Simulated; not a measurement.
Tl IV, configuration [Xe] 4f14 5d10 (the NIST ground configuration).

All-electron calculation, Dirac Kohn-Sham, PBE, spin-unpolarised, spherical densities, finite nucleus; Fermi nuclear charge, rms radius 5.4759 fm. Program: a radial shooting solver on a logarithmic mesh with Libxc functionals.

Energy parts (eV):
| part | energy |
|---|---|
| total | -551887.10 |
| kinetic | 638929.69 |
| electron-nucleus | -1391775.92 |
| Hartree | 211328.54 |
| exchange-correlation | -10369.41 |

Orbitals (lengths in bohr, moments of r in powers of bohr; r(90%) holds 90 % of the orbital's charge):
orbital,occ.,eigenvalue (eV),r(90%),<1/r>,<r^2>,small-component weight
1s1/2,2,-85462.38,0.0299,99.36,0.0003691,9.51e-02
2s1/2,2,-15228.78,0.107,24.52,0.005550,2.19e-02
2p1/2,2,-14624.82,0.0934,24.49,0.003911,2.20e-02
2p3/2,4,-12559.38,0.105,19.69,0.005095,1.94e-02
3s1/2,2,-3656.969,0.261,8.998,0.03599,7.35e-03
3p1/2,2,-3383.339,0.252,8.912,0.03273,7.30e-03
3p3/2,4,-2924.172,0.275,7.658,0.03909,6.55e-03
3d3/2,4,-2470.671,0.248,7.558,0.02987,6.44e-03
3d5/2,6,-2372.602,0.254,7.276,0.03159,6.24e-03
4s1/2,2,-838.9426,0.562,3.817,0.1732,2.52e-03
4p1/2,2,-720.8070,0.571,3.708,0.1760,2.42e-03
4p3/2,4,-609.1750,0.620,3.274,0.2077,2.13e-03
4d3/2,4,-415.9061,0.646,3.075,0.2170,1.93e-03
4d5/2,6,-395.0748,0.662,2.976,0.2281,1.86e-03
5s1/2,2,-159.8805,1.25,1.570,0.8647,6.61e-04
4f5/2,6,-145.6245,0.740,2.625,0.2593,1.49e-03
4f7/2,8,-141.0248,0.750,2.587,0.2667,1.46e-03
5p1/2,2,-120.2226,1.36,1.446,0.9999,5.74e-04
5p3/2,4,-100.0054,1.50,1.287,1.207,4.84e-04
5d3/2,4,-45.6883,1.99,0.9956,2.002,3.00e-04
5d5/2,6,-43.3809,2.06,0.9594,2.141,2.81e-04
6s1/2,0,-34.9846,3.13,0.5881,5.317,1.16e-04
6p1/2,0,-26.3144,3.64,0.5018,7.150,8.53e-05
6p3/2,0,-23.8831,3.94,0.4578,8.428,7.36e-05

The highest occupied level is 5d5/2 at -43.381 eV. The density falls to 0.001 e/bohr^3 at r = 3.21 bohr. The electron density at the nucleus is 2.523e+06 e/bohr^3.

Cost: the calculation behind this took 0.24 s of wall time on one thread (processor not recorded).
